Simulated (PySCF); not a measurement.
MSr for M along the halogens

CCSD(T) with double-zeta basis sets in PySCF, for the lowest determinant that a PBE0 search found; no spin–orbit coupling. De refers to high-spin ground-configuration atoms.

```csv
M,basis,"reference, frozen orbitals",state (unpaired electrons),Re (Å),ωe (cm⁻¹),De (eV)
F,def2-SVP,"UHF, 1",doublet (σ ↑),2.120,523,4.84
Cl,def2-SVP,"UHF, 5",doublet (σ ↑),2.622,314,3.75
I,def2-SVP,"UHF, 4",doublet (σ ↑),3.040,170,2.77
At,def2-SVP,"UHF, 4",doublet (σ ↑),3.131,149,2.56
```

The shortest bond is that of SrF (2.120 Å), the longest that of SrAt (3.131 Å).

Down a group the atoms grow and get heavier, so bonds lengthen and wavenumbers fall; this series shows no clear exception.

Correlated steps freeze the inner cores (1 to 5 orbitals); shallow outer-core shells are correlated. Correlated levels converge slowly with the basis: in double zeta they bind strong bonds too weakly, by up to about 1 eV, and carry superposition errors of some tenths. These are scalar-relativistic numbers at best; spin–orbit coupling would shift them, the dissociation energy most. States were picked by a PBE0 search and need not be the measured ground states.
